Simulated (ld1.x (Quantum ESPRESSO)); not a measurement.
## Cutoff test, lutetium, TM semilocal

ld1.x (Quantum ESPRESSO) 7.5 input, shortened:

```
&input
   title='Lu', zed=71., rel=1, dft='BP', iswitch=3,
   config='[Xe] 4f14 5d1 6s1.75 6p0'
 /
 &inputp
   pseudotype=1, tm=.true., lloc=0,
   nlcc=.true., new_core_ps=.true.
 /
3
5P  2  1   6.00   0.00  1.70  1.70  0.0
5D  3  2   1.00   0.00  2.65  2.65  0.0
5S  1  0   2.00   0.00  1.55  1.55  0.0
 &test
   configts(1)='5s2 5p6 5d1 6s1.75 6p0'
 /
```

Occupied shells without a wave of their own: 6s. They enter only through the test configuration that unscreens the potential, and ld1.x also counts them in the model core charge.

The pseudo-atom Hamiltonian at the reference potential is diagonalised in spherical Bessel functions j_l(qr) that vanish at 20 bohr, with q² up to the cutoff. All-electron valence levels (Ry): 5p -2.4477, 6p -0.1852, 5d -0.2426, 5s -4.6088, 6s -0.4501.

Question: How do the lowest levels (Ry) of each channel move with the cutoff, and are there ghosts?

Answer:

```json
{"cutoff (Ry)": "8", "p #1": "-2.1754", "p #2": "-0.1623", "d #1": "-0.1570", "s #1": "-4.2743", "s #2": "-0.4466", "s #3": "-0.0530", "Σ f·Δε (mRy)": "2437.1"}
{"cutoff (Ry)": "12", "p #1": "-2.3931", "p #2": "-0.1814", "d #1": "-0.2128", "s #1": "-4.3164", "s #2": "-0.4488", "s #3": "-0.0534", "Σ f·Δε (mRy)": "987.4"}
{"cutoff (Ry)": "18", "p #1": "-2.4278", "p #2": "-0.1865", "d #1": "-0.2396", "s #1": "-4.4750", "s #2": "-0.4575", "s #3": "-0.0545", "Σ f·Δε (mRy)": "420.0"}
{"cutoff (Ry)": "25", "p #1": "-2.4329", "p #2": "-0.1867", "d #1": "-0.2425", "s #1": "-4.5643", "s #2": "-0.4671", "s #3": "-0.0558", "Σ f·Δε (mRy)": "191.4"}
{"cutoff (Ry)": "35", "p #1": "-2.4449", "p #2": "-0.1873", "d #1": "-0.2426", "s #1": "-4.5921", "s #2": "-0.4730", "s #3": "-0.0567", "Σ f·Δε (mRy)": "53.1"}
{"cutoff (Ry)": "40", "p #1": "-2.4465", "p #2": "-0.1874", "d #1": "-0.2426", "s #1": "-4.5925", "s #2": "-0.4733", "s #3": "-0.0568", "Σ f·Δε (mRy)": "42.4"}
{"cutoff (Ry)": "50", "p #1": "-2.4471", "p #2": "-0.1875", "d #1": "-0.2426", "s #1": "-4.5992", "s #2": "-0.4734", "s #3": "-0.0568", "Σ f·Δε (mRy)": "24.7"}
{"cutoff (Ry)": "60", "p #1": "-2.4473", "p #2": "-0.1875", "d #1": "-0.2426", "s #1": "-4.6053", "s #2": "-0.4738", "s #3": "-0.0568", "Σ f·Δε (mRy)": "10.9"}
{"cutoff (Ry)": "80", "p #1": "-2.4477", "p #2": "-0.1875", "d #1": "-0.2426", "s #1": "-4.6082", "s #2": "-0.4743", "s #3": "-0.0569", "Σ f·Δε (mRy)": "1.6"}
{"cutoff (Ry)": "100", "p #1": "-2.4477", "p #2": "-0.1875", "d #1": "-0.2426", "s #1": "-4.6084", "s #2": "-0.4743", "s #3": "-0.0569", "Σ f·Δε (mRy)": "1.0"}
{"cutoff (Ry)": "120", "p #1": "-2.4478", "p #2": "-0.1875", "d #1": "-0.2426", "s #1": "-4.6088", "s #2": "-0.4743", "s #3": "-0.0569", "Σ f·Δε (mRy)": "0.2"}
{"cutoff (Ry)": "400", "p #1": "-2.4478", "p #2": "-0.1875", "d #1": "-0.2426", "s #1": "-4.6089", "s #2": "-0.4743", "s #3": "-0.0569", "Σ f·Δε (mRy)": "0.0"}
```

Result: no extra level below or beside the all-electron valence levels (p, d, s tested); the semilocal form is local in each channel, so this says nothing of the separable form that plane-wave codes build from it; 10 mRy is reached at 70 Ry and 1 mRy at 100 Ry.

The potential misses its own reference levels by up to 0.3 eV. ld1.x takes every shell without a wave as core, so the model core holds the 6s electrons as well and exchange and correlation see them twice. This cancels in the reference configuration, but the file is broken for other ones, and its errors say nothing about a proper core correction. Its largest configuration-test error is -1445 meV.

Time and hardware: the calculation behind this took 2.4 s of wall time on one thread (processor not recorded).
